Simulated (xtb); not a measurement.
O2Si, charge -1, doublet, geometry from GFN2-xTB (a state made from the parent by changing its charge; the spin is typed, not shown lowest); xtb with GFN2-xTB.

Starting point, a job that works:

The xtb input:
```
$ xtb mol.xyz --gfn 2 --chrg -1 --uhf 1 --json

# file mol.xyz
3

O     -1.38660487     0.36377234    -0.18425808
Si    -0.02557603    -0.27268081     0.19968976
O      1.43136292     0.11341908    -0.16519900
```

It converges to -10.09608 Eh.

Edit:
```diff
-O      1.43136292     0.11341908    -0.16519900
+O     0.63004650   -0.09893586    0.03548982
```

Task: Predict the outcome of the edited job.

Result: Atom 3 was placed far too close to atom 2. The run ends without an error, but with the wrong result: 5.31182 Eh against -10.09608 Eh for the correct input (15.41 Eh). Signs: gap 1.81 eV in place of 2.29 eV; gradient norm 77.076 Eh/bohr in place of 0.000 Eh/bohr.

Edit:
```diff
 # file mol.xyz
-3
+4
+O     1.43136292    0.11341908   -0.16519900
```

Task: What does the program do after this edit?

Result: The line of atom 3 was pasted twice. The program stops before any SCF cycle: `-1- Found *very* short distance of  0.000E+00 for O3-O4`.

Edit:
```diff
-$ xtb mol.xyz --gfn 2 --chrg -1 --uhf 1 --json
+$ xtb mol.xyz --gfn 2 --chrg -1 --uhf 2 --json
```

Task: Predict the outcome of the edited job.

Result: --uhf was given the multiplicity, not the number of unpaired electrons. The program accepts it and gives the same energy as the correct input, -10.09608 Eh, so here the slip does no harm.

Edit:
```diff
-$ xtb mol.xyz --gfn 2 --chrg -1 --uhf 1 --json
+$ xtb mol.xyz --gfn 2 --chrg 0 --uhf 1 --json
```

Task: What does the program do after this edit?

Result: The charge was typed as 0. The run ends without an error, but with the wrong result: -9.91604 Eh against -10.09608 Eh for the correct input (113.0 kcal/mol). Signs: gap 3.65 eV in place of 2.29 eV; gradient norm 0.153 Eh/bohr in place of 0.000 Eh/bohr.
